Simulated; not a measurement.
Reaction (ligand exchange at a Ga–C bond): `O/[C]([GaH2])=N/[SiH3]` + H–F → `[F][GaH2]` + `O/C=N/[SiH3]`

Calculated with an electronic-structure code (gas phase, PBE0-D4/def2-TZVP geometries, no zero-point term in ΔE). CCSD(T)/CBS adds triple-zeta CCSD(T) − MP2 to the extrapolated MP2 energy (def2 sets, frozen cores). This one scheme is used for every species. Double bonds are as drawn, so ΔE can hold a change between cis and trans. Functionals use def2-TZVPP. B3LYP here is the variant with VWN-RPA as its local correlation; programs differ in this. For Ga outer-core shells are correlated without core-valence functions, which leaves a few kJ/mol of doubt a bond. Scalar relativity is left out up to krypton. Each species was taken in one conformer, which may not be the lowest.

```csv
level,ΔE (kJ/mol)
B3LYP,-119.9
HF/def2-TZVPP,-139.3
```

Task: What does CCSD(T)/CBS give? (An estimate is asked.)

Result: the program gave: -88.8 kJ/mol. The listed levels differ from it by -31.1, -50.5 kJ/mol.

Largest T1 diagnostic among the species: 0.015.

The D4 term adds +15.1 kJ/mol with B3LYP and +8.1 kJ/mol with PBE0; it sums over pairs of atoms, weighted by their polarisabilities, and B3LYP, whose exchange is more repulsive, gets the larger term. In def2-TZVPP, CCSD(T) changes the Hartree–Fock value by +45.5 kJ/mol (the triples alone add +6.3 kJ/mol) and MP2 changes it by +45.2 kJ/mol.

CCSD(T)/CBS has its own doubt, a few kJ/mol and more with outer-core shells, so smaller differences from it don't rank the levels.

Wall times of runs on species here (2 to 11 atoms): PBE0-D4/def2-TZVPP single point (4 runs), 0.15 to 3.9 s each on 2 to 4 threads; PBE0-D4/def2-TZVP relaxation (4 runs), 0.76 to 60 s each on 2 to 4 threads; PBE0-D4/def2-TZVP vibrational analysis (3 runs), 1.2 s to 2.1 min each on 2 threads; CCSD(T)/def2-TZVPP single point (4 runs), 0.25 s to 4.5 min each on 2 to 4 threads. They ran on Arm Neoverse V1 or Arm Neoverse V2 (where recorded). Some hosts were shared, and the program was a development build.
